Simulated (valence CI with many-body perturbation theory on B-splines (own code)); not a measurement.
## Questions on Cf⁶⁵⁺

Calculated by relativistic CI+MBPT: five valence electrons over a frozen Dirac-Fock core [Ar] 3d10, a basis of 9 s, 9 p, 8 d, 6 f, 3 g, 1 h functions for each j, with the one-electron correlation potential Σ1, the two-electron term Σ2, the three-electron term Σ3, Breit, model QED; selected CI, second order for the rest (own B-spline code, finite nucleus).

No measured spectrum was set against this ion. As an estimate, large intervals hold to a few tenths of a per cent, small ones and those within an open d or f shell to about a per cent. Among the levels kept, up to 520 cm⁻¹ of a level comes from second order outside the variational space, and about a tenth of that is noise between levels of different J, which matters for small intervals.

Levels are named by their leading jj configuration (3d3/2^4 stands for four electrons in 3d with j = 3/2), which in mixed levels can hold well under half, so a name can repeat and another be missing.

Rates and lifetimes use the calculated energies. Strong lines usually hold to 10 to 20 %, long lifetimes can be off by a factor of two.

**Question.** What is the ground level?

**Answer.** (4s^2 4p1/2^2 4p3/2) J=3/2, composition 49 % 4s²4p³ ²P° + 27 % 4s²4p³ ²D° + 23 % 4s²4p³ ⁴S°, g = 1.334.

**Question.** Among levels below 1050.2 eV, which E1 lines absorb most strongly from the ground level?

**Answer.** to (4s^2 4p1/2 4p3/2 4d3/2) J=5/2 at 1.768 nm, f = 0.842; to (4s^2 4p1/2 4p3/2 4d3/2) J=3/2 at 1.759 nm, f = 0.800; to (4s 4p1/2^2 4p3/2^2) J=3/2 at 1.991 nm, f = 0.338.

**Question.** What are the static dipole polarisabilities of the lowest levels?

**Answer.** (4s^2 4p1/2^2 4p3/2) J=3/2 0.00694 (tensor 0.00033) bohr³, of which the core gives 0.000513.

**Question.** How well does LS coupling describe the low levels?

**Answer.** Among the lowest 20 levels the leading LS term, summed over configurations, holds 55 % on average. For single configurations the figures are 54 % in LS and 98 % in jj coupling. Terms mix most in the J = 5/2 level at 341.7 eV, where the leading one holds 36 %.

**Question.** Name the longest-lived excited levels whose lifetime is computed, and their main decay.

**Answer.** (4s^2 4p1/2 4p3/2 4d5/2) J=9/2 at 766.8 eV lives 10.7 ns, mostly by E2 to (4s^2 4p1/2^2 4d5/2) J=5/2; (4s^2 4p1/2 4p3/2^2) J=5/2 at 437.1 eV lives 3.77 ns, mostly by M1 to (4s^2 4p1/2^2 4p3/2) J=3/2; (4s^2 4p1/2 4p3/2^2) J=1/2 at 447.5 eV lives 2.16 ns, mostly by M1 to (4s^2 4p1/2^2 4p3/2) J=3/2.

The calculation behind this took 3.5 min on one thread of Arm Neoverse V2. The host was shared, so the time is rough.
